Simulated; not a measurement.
Reactions of C$_{4}$H$_{8}$O$_{4}$Ti (`[CH3][Ti-]1([OH])([OH])[O]C=CC=[O+]1`).

Isolated molecules relaxed with PBE0-D4/def2-TZVP; ΔE leaves out vibrations. CCSD(T)/CBS adds triple-zeta CCSD(T) − MP2 to the extrapolated MP2 energy (def2 sets, frozen cores). This one scheme is used for every species. Double bonds are as drawn, so ΔE can hold a change between cis and trans. DFT in def2-TZVPP. def2 core potentials past Kr. For In, Mg, Sc, Ti outer-core shells are correlated without core-valence functions, which leaves a few kJ/mol of doubt a bond. Scalar relativity is left out up to krypton. One conformer a species, not always the lowest.

```tsv
reaction	CCSD(T)/CBS(def2) (kJ/mol)
`[CH3][Ti-]1([OH])([OH])[O]C=CC=[O+]1` + `O[SiH2]/C=C/Cl` → `[CH3][Ti-]1([OH])([Cl])[O]C=CC=[O+]1` + `O/C=C/[SiH2]O`	-36
`[CH3][Ti-]1([OH])([OH])[O]C=CC=[O+]1` + H–F → `[CH3][Ti-]1([OH])([F])[O]C=CC=[O+]1` + H₂O	-48
`[CH3][Ti-]1([OH])([OH])[O]C=CC=[O+]1` + `[OH][Mg][OH]` → `[CH3][Ti]([OH])([OH])[OH]` + `[OH][Mg-]1[O]C=CC=[O+]1`	-96
`[CH3][Ti-]1([OH])([OH])[O]C=CC=[O+]1` + H₂O → `O=C/C=C\O` + `[CH3][Ti]([OH])([OH])[OH]`	51
`[CH3][Ti-]1([OH])([OH])[O]C=CC=[O+]1` + `[CH3][Al]([CH3])[F]` → `[CH3][Ti]([OH])([OH])[F]` + `[CH3][Al-]1([CH3])[O]C=CC=[O+]1`	-61
`[CH3][Ti-]1([OH])([OH])[O]C=CC=[O+]1` + HCl → `[CH3][Ti-]1([OH])([Cl])[O]C=CC=[O+]1` + H₂O	-37
`[CH3][Ti-]1([OH])([OH])[O]C=CC=[O+]1` + `[OH][Sc]([OH])[F]` → `[CH3][Ti-]1([OH])([F])[O]C=CC=[O+]1` + `[OH][Sc]([OH])[OH]`	4
`[CH3][Ti-]1([OH])([OH])[O]C=CC=[O+]1` + `[CH3][In]([F])[Cl]` → `[CH3][Ti]([CH3])([OH])[OH]` + `[F][In-]1([Cl])[O]C=CC=[O+]1`	?
`[CH3][Ti-]1([OH])([OH])[O]C=CC=[O+]1` + `OB(O)Cl` → `O[B-]1(Cl)OC=CC=[O+]1` + `[CH3][Ti]([OH])([OH])[OH]`	?
`[CH3][Ti-]1([OH])([OH])[O]C=CC=[O+]1` + CH₄ → `[CH3][Ti]([CH3])([OH])[OH]` + `O=C/C=C\O`	?
```

(1) Fill in the missing values. (An estimate is asked.)

Largest T1 diagnostic: 0.023, for `[CH3][Ti-]1([OH])([OH])[O]C=CC=[O+]1`.

Answers

(1) The calculation gave: `[CH3][Ti-]1([OH])([OH])[O]C=CC=[O+]1` + `[CH3][In]([F])[Cl]` → `[CH3][Ti]([CH3])([OH])[OH]` + `[F][In-]1([Cl])[O]C=CC=[O+]1`: +70.7 kJ/mol; `[CH3][Ti-]1([OH])([OH])[O]C=CC=[O+]1` + `OB(O)Cl` → `O[B-]1(Cl)OC=CC=[O+]1` + `[CH3][Ti]([OH])([OH])[OH]`: +52.0 kJ/mol; `[CH3][Ti-]1([OH])([OH])[O]C=CC=[O+]1` + CH₄ → `[CH3][Ti]([CH3])([OH])[OH]` + `O=C/C=C\O`: +212.3 kJ/mol.

Wall-clock times of runs on species here (2 to 17 atoms): PBE0-D4/def2-TZVPP single point (23 runs), 0.15 to 10 s each on 2 to 8 threads, plus one NVIDIA H100 GPU for 5 of the runs; PBE0-D4/def2-TZVP relaxation (23 runs), 0.65 s to 2.1 min each on 2 to 8 threads, plus one NVIDIA H100 GPU for 5 of the runs; CCSD(T)/def2-TZVPP single point (23 runs), 0.25 s to 13 min each on 2 to 8 threads, plus one NVIDIA H100 GPU for 5 of the runs; PBE0-D4/def2-TZVP vibrational analysis (19 runs), 0.8 s to 5 min each on 2 to 8 threads, plus one NVIDIA H100 GPU for 3 of the runs. They ran on various AMD EPYC, Arm Neoverse and Intel Xeon processors (where recorded). Some hosts and some GPUs were shared, so the times are rough. The program was a development build.
